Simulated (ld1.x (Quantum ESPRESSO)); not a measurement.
**Logarithmic derivatives: Lr (Z = 103), TM**

ld1.x (Quantum ESPRESSO) 7.5 input, shortened:

```
&input
   title='Lr', zed=103., rel=2, dft='PBESOL', iswitch=3,
   config='[Rn] 5f14 6d0 7s0 7p0', rel_dist='average'
 /
 &inputp
   pseudotype=2, tm=.true., lloc=0,
   nlcc=.false.
 /
3
6P  2  1   6.00   0.00  2.60  2.60  0.0
6D  3  2   0.00   0.00  1.85  1.85  0.0
6S  1  0   2.00   0.00  1.60  1.60  0.0
 &test
   configts(1)='6s2 6p6 6d0 7s0 7p0'
 /
```

Open shells are filled in proportion to 2j + 1 (rel_dist='average').

The phase is arctan(r·u′/u) with u = r·R(r), unwrapped; energies in Ry, scanned from -9 to 5 Ry. A pole is an energy at which the radial function vanishes at the test radius. The pseudo phase is shifted by a multiple of π to meet the all-electron one at the reference energy, and phase errors are pseudo minus all-electron; the curves can meet again beyond the range given. Levels narrower than the energy grid can be missing from the lists of poles.

For each channel, where are the poles, and over which energies does the pseudopotential scatter like the atom?

| channel | radius (bohr) | reference energy (Ry) | poles, all-electron | poles, pseudo | unbroken range about the reference energy with phases within 0.05 rad | phase error 1 Ry above the reference energy (rad) |
| --- | --- | --- | --- | --- | --- | --- |
| s | 2.85 | -7.09 | -7.07, 0.13 | -7.07, -0.35 | below -2.8 | -0.000 |
| p1/2 | 2.85 | -5.15 | -5.10, 1.30 | -5.10, 1.51 | below -1.4 | -0.000 |
| p3/2 | 2.85 | -3.77 | -3.60, 2.67 | -3.60, 1.86 | below -1.4 | -0.003 |
| d3/2 | 2.85 | -1.79 | -1.11 | -1.12, 4.72 | below 1.0 | -0.001 |
| d5/2 | 2.85 | -1.70 | -0.91 | -0.92, 4.92 | below 1.1 | -0.002 |

Note: ghost state, extra bound levels that the all-electron valence spectrum of the same l lacks: p1/2 at -210.0 eV. A true bound ghost makes a file unfit for plane-wave use.

Phases in the d3/2 channel:

```json
{"E (Ry)": "-9.00", "all-electron": "1.440", "pseudo": "1.440"}
{"E (Ry)": "-8.52", "all-electron": "1.435", "pseudo": "1.435"}
{"E (Ry)": "-8.04", "all-electron": "1.430", "pseudo": "1.430"}
{"E (Ry)": "-7.56", "all-electron": "1.424", "pseudo": "1.424"}
{"E (Ry)": "-7.08", "all-electron": "1.418", "pseudo": "1.418"}
{"E (Ry)": "-6.60", "all-electron": "1.410", "pseudo": "1.410"}
{"E (Ry)": "-6.12", "all-electron": "1.401", "pseudo": "1.401"}
{"E (Ry)": "-5.64", "all-electron": "1.390", "pseudo": "1.390"}
{"E (Ry)": "-5.16", "all-electron": "1.377", "pseudo": "1.377"}
{"E (Ry)": "-4.68", "all-electron": "1.359", "pseudo": "1.359"}
{"E (Ry)": "-4.20", "all-electron": "1.337", "pseudo": "1.336"}
{"E (Ry)": "-3.72", "all-electron": "1.303", "pseudo": "1.303"}
{"E (Ry)": "-3.24", "all-electron": "1.249", "pseudo": "1.248"}
{"E (Ry)": "-2.76", "all-electron": "1.136", "pseudo": "1.135"}
{"E (Ry)": "-2.28", "all-electron": "0.732", "pseudo": "0.731"}
{"E (Ry)": "-1.80", "all-electron": "-1.004", "pseudo": "-1.004"}
{"E (Ry)": "-1.32", "all-electron": "-1.497", "pseudo": "-1.498"}
{"E (Ry)": "-0.84", "all-electron": "-1.638", "pseudo": "-1.639"}
{"E (Ry)": "-0.36", "all-electron": "-1.726", "pseudo": "-1.728"}
{"E (Ry)": "0.12", "all-electron": "-1.815", "pseudo": "-1.820"}
{"E (Ry)": "0.60", "all-electron": "-1.944", "pseudo": "-1.960"}
{"E (Ry)": "1.08", "all-electron": "-2.218", "pseudo": "-2.278"}
{"E (Ry)": "1.56", "all-electron": "-3.040", "pseudo": "-3.256"}
{"E (Ry)": "2.04", "all-electron": "-4.034", "pseudo": "-4.146"}
{"E (Ry)": "2.52", "all-electron": "-4.375", "pseudo": "-4.426"}
{"E (Ry)": "3.00", "all-electron": "-4.513", "pseudo": "-4.545"}
{"E (Ry)": "3.48", "all-electron": "-4.588", "pseudo": "-4.613"}
{"E (Ry)": "3.96", "all-electron": "-4.636", "pseudo": "-4.659"}
{"E (Ry)": "4.44", "all-electron": "-4.672", "pseudo": "-4.694"}
{"E (Ry)": "4.92", "all-electron": "-4.701", "pseudo": "-4.724"}
```

The calculation behind this took 5.9 s of wall time on one thread (processor not recorded).
